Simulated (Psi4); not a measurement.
Input for Psi4:
```
memory 2 GB

molecule {
0 1
C    -0.01298196    0.00392095   -1.25022897
Si    0.00669850   -0.00202315    0.64510011
H    -0.01147190   -1.00712268   -1.64830101
H    -0.89650587    0.50641306   -1.63436438
H     0.85673226    0.51618733   -1.65253877
H     0.00413621    1.37681588    1.13946736
H    -1.17977102   -0.70041180    1.14524608
H     1.21099302   -0.68708334    1.12046299
}

set {
  basis cc-pvdz
  freeze_core true
}

energy('mp2')
print_variables()
```

**Question.** What does this run give for the MP2 correlation energy, number of basis functions, total energy, nuclear repulsion energy?

**Answer.** 
* **MP2 correlation energy**: -0.2585 Eh
* **number of basis functions**: 62
* **total energy**: -330.548965 Ha
* **nuclear repulsion energy**: 62.7681 Eh
